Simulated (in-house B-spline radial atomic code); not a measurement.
Response and correlation of Pu32+

Closed shell [Kr] 4d10 4f14 5s2. Computed with an all-electron radial atomic-structure program (B-spline basis): Dirac-Hartree-Fock, relativistic RPA (time-dependent Dirac-Hartree-Fock) for the response and second-order many-body perturbation theory for correlation, no-pair Dirac-Coulomb Hamiltonian, finite nucleus.

Command:
```bash
python run_mb.py task.json out
```
Settings (nuclear radius in fm, box in bohr, cutoff in hartree):
```
basis_form          2
Z                   94
core_configuration  [Kr] 4d10 4f14 5s2
rms_radius          5.8948
mass_number         244
speed_of_light      137.036
box_radius          2.744
lmax                7
intervals           56
virtual_cutoff      220900.0
```

Time taken, with all properties: 13 s on 1 thread of Arm Neoverse V1, with other jobs on the host.

```csv
"multipole (bohr³, bohr⁵, bohr⁷)",uncoupled,coupled RPA
dipole,0.1159,?
quadrupole,0.017983,0.018909
octupole,0.005301,0.0056017
```

**Question.** What is the coupled dipole polarisability?

**Answer.** 0.11326 atomic units, -2 % against the uncoupled value.

**Question.** Which subshells carry the dipole polarisability?

**Answer.** 5s1/2 83.9 %, 4f7/2 7.2 %, 4f5/2 5.3 %.

**Question.** What does the dipole shielding factor come to?

**Answer.** The dipole shielding factor is 0.657, against the exact N/Z = 62/94 = 0.660 of the non-relativistic theorem.

Dipole polarisability at imaginary frequency:

```json
{"u (Eh)": "0", "α(iu) (bohr³)": "0.1133"}
{"u (Eh)": "3.79", "α(iu) (bohr³)": "0.07227"}
{"u (Eh)": "9.48", "α(iu) (bohr³)": "0.04011"}
{"u (Eh)": "19", "α(iu) (bohr³)": "0.02392"}
{"u (Eh)": "28.4", "α(iu) (bohr³)": "0.01685"}
{"u (Eh)": "37.9", "α(iu) (bohr³)": "0.01249"}
{"u (Eh)": "56.9", "α(iu) (bohr³)": "0.007569"}
{"u (Eh)": "75.8", "α(iu) (bohr³)": "0.005057"}
{"u (Eh)": "94.8", "α(iu) (bohr³)": "0.003607"}
{"u (Eh)": "133", "α(iu) (bohr³)": "0.002099"}
{"u (Eh)": "190", "α(iu) (bohr³)": "0.001152"}
{"u (Eh)": "284", "α(iu) (bohr³)": "0.0005684"}
{"u (Eh)": "379", "α(iu) (bohr³)": "0.0003365"}
{"u (Eh)": "569", "α(iu) (bohr³)": "0.0001575"}
{"u (Eh)": "948", "α(iu) (bohr³)": "5.907e-05"}
{"u (Eh)": "1900", "α(iu) (bohr³)": "1.509e-05"}
```

**Question.** What dispersion coefficients follow for two such ions (the dispersion part alone)?

**Answer.** C6 = (3/π)∫α(iu)²du = 0.06627 hartree·bohr⁶ and C8 = 0.07686 hartree·bohr⁸.

Second-order correlation energy by the highest angular momentum of the excited pair (hartree): s -0.03818, p -0.3186, d -0.7172, f -1.249, g -1.239, h -0.4401, i -0.2053, k -0.1034.

**Question.** What is the second-order correlation energy at the partial-wave limit?

**Answer.** The listed waves sum to -4.3109 hartree; extrapolating the increments as (l + 1/2)⁻⁴ gives -4.5223 hartree, -1.98 eV per electron.
